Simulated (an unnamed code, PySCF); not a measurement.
C3H8OSi2, SMILES [SiH2]1C=CC[Si@H]1O. Atoms are numbered in the order given.

```xyz
14

O     -2.2979    -0.4614     0.3956
Si    -0.9331    -0.3508    -0.5763
C      0.4211    -1.6152    -0.1044
C      1.5537    -0.9378     0.6378
C      1.7195     0.3990     0.7205
Si     0.4421     1.4996    -0.1201
H     -2.2377    -0.0591     1.2696
H     -1.4228    -0.5720    -1.9618
H     -0.0064    -2.4379     0.4968
H      0.8133    -2.0991    -1.0194
H      2.2856    -1.6016     1.1200
H      2.5867     0.7850     1.2686
H     -0.1240     2.5237     0.8124
H      0.9977     2.2249    -1.3033
```
Charge 0, spin multiplicity 1.

Coordinates come from a B3LYP-D3(BJ)/def2-SVP optimisation. The structure was generated by enumeration; whether it is a known compound was not checked. One conformer was computed; it need not be the lowest.

Two levels are set side by side: PBE-D3(BJ)/def2-SVP (unnamed code) and B3LYP-D3(BJ)/def2-SVP (unnamed code). Each level has its own optimised geometry; the coordinates shown are those of the second. Frequencies come from the Hessian of PySCF at each geometry. Differences are taken from unrounded values.

```
quantity                            B3LYP-D3(BJ)  PBE-D3(BJ)  PBE-D3(BJ) minus B3LYP-D3(BJ)
----------------------------------  ------------  ----------  -----------------------------
mean bond length (Å)                       1.467       1.475                          0.008
bond O1–Si2 (Å)                            1.679       1.692                          0.013
bond Si2–C3 (Å)                            1.912       1.919                          0.007
bond Si2–Si6 (Å)                           2.350       2.355                          0.005
bond C3–C4 (Å)                             1.514       1.513                         -0.001
bond C4–C5 (Å)                             1.350       1.359                          0.009
bond C5–Si6 (Å)                            1.884       1.889                          0.005
bond O1–H7 (Å)                             0.964       0.973                          0.009
bond Si2–H8 (Å)                            1.486       1.500                          0.014
bond C3–H9 (Å)                             1.105       1.113                          0.008
bond C3–H10 (Å)                            1.107       1.115                          0.008
bond C4–H11 (Å)                            1.099       1.108                          0.009
bond C5–H12 (Å)                            1.096       1.104                          0.008
bond Si6–H13 (Å)                           1.496       1.509                          0.013
bond Si6–H14 (Å)                           1.495       1.508                          0.014
highest harmonic wavenumber (cm⁻¹)          3876        3765                           -111
mean harmonic wavenumber (cm⁻¹)             1220        1184                            -35
zero-point energy (kcal/mol)               62.76       60.94                          -1.82
```

Exact exchange shortens and stiffens bonds; PBE has none. Differences between two approximate levels are no errors against the true value.
